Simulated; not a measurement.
Q: At+, 84 electrons, occupied as [Hg] 6p4. Method: scalar-relativistic Kohn-Sham, PBEsol, spin-polarised, spherical densities, finite nucleus; open shells are filled with parallel spins first (spin-orbit coupling, left out, can overturn this in heavy ions); Fermi nuclear charge, rms radius 5.5391 fm; computed with a radial shooting solver on a logarithmic mesh with Libxc functionals. Some entries of the table are withheld. Estimate them.

| orbital | occ. | eigenvalue (Ry) | r(max) (bohr) | <1/r> (bohr^-1) |
|---|---|---|---|---|
| 1s up | 1 | -7043.670 | 0.009306 | 107.2 |
| 1s down | 1 | -7043.667 | 0.009306 | 107.2 |
| 2s up | 1 | -1277.650 | 0.05435 | 25.20 |
| 2s down | 1 | -1277.649 | 0.05435 | 25.20 |
| 2p up | 3 | -1087.381 | 0.04556 | 21.86 |
| 2p down | 3 | -1087.379 | 0.04556 | 21.86 |
| 3s up | 1 | -312.2296 | 0.1533 | 9.334 |
| 3s down | 1 | -312.2278 | 0.1533 | 9.334 |
| 3p up | 3 | -258.2203 | 0.1542 | 8.371 |
| 3p down | 3 | -258.2183 | 0.1542 | 8.371 |
| 3d up | 5 | -205.4946 | 0.1257 | 7.833 |
| 3d down | 5 | -205.4928 | 0.1257 | 7.833 |
| 4s up | 1 | -74.00967 | 0.3435 | 4.039 |
| 4s down | 1 | -74.00676 | 0.3435 | 4.039 |
| 4p up | 3 | -56.31187 | 0.3637 | 3.612 |
| 4p down | 3 | -56.30874 | 0.3637 | 3.612 |
| 4d up | 5 | -36.56704 | 0.3685 | 3.255 |
| 4d down | 5 | -36.56354 | 0.3685 | 3.255 |
| 4f up | 7 | -14.96071 | 0.3274 | 2.883 |
| 4f down | 7 | -14.95683 | 0.3274 | 2.883 |
| 5s up | 1 | -14.35756 | 0.7359 | 1.743 |
| 5s down | 1 | -14.34945 | 0.7359 | 1.743 |
| 5p up | 3 | -9.24550 | (1) | 1.499 |
| 5p down | 3 | -9.23730 | (2) | 1.500 |
| 5d up | 5 | -3.57478 | 0.9652 | 1.169 |
| 5d down | 5 | -3.55627 | 0.9647 | 1.174 |
| 6s up | 1 | -2.08821 | 1.710 | 0.6692 |
| 6s down | 1 | -2.00201 | 1.696 | 0.6759 |
| 6p up | 3 | -1.10850 | 2.125 | 0.5143 |
| 6p down | 1 | -1.00874 | 2.113 | 0.5130 |

A: 
(1) 5p up r(max) (bohr): 0.8194
(2) 5p down r(max) (bohr): 0.8195

Cost: the run behind this took 0.39 s (wall time) on one thread (processor not recorded).
